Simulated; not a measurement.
Results at the PBE0-D4/def2-TZVP geometry: HOMO–LUMO gap (PBE0/def2-TZVPP) 4.82 eV; LUMO energy (B3LYP/def2-TZVPP) -3.34 eV; HOMO energy (PBE/def2-TZVPP) -6.78 eV.

Each molecule was computed in one conformer, which needn't be the lowest.

Question: Which molecule gave them?
A. `[SiH3][BH][GeH2][Cl]`
B. `F[Si]1(Cl)CO[SiH2]1`
C. `C[O][AlH][SeH]`
D. `CN[SiH2]CN`

Answer: A. The others give `F[Si]1(Cl)CO[SiH2]1`: 7.19, -0.95, -6.77; `C[O][AlH][SeH]`: 6.63, -0.87, -6.17; `CN[SiH2]CN`: 7.08, 0.35, -5.08.

B3LYP here is the variant with VWN-RPA as its local correlation; programs differ in this.

Wall-clock times of runs on species here: PBE0-D4/def2-TZVP vibrational analysis (2 runs), 4.4 to 6.1 min each. They ran on 4 threads (processor not recorded). Development build of the program.
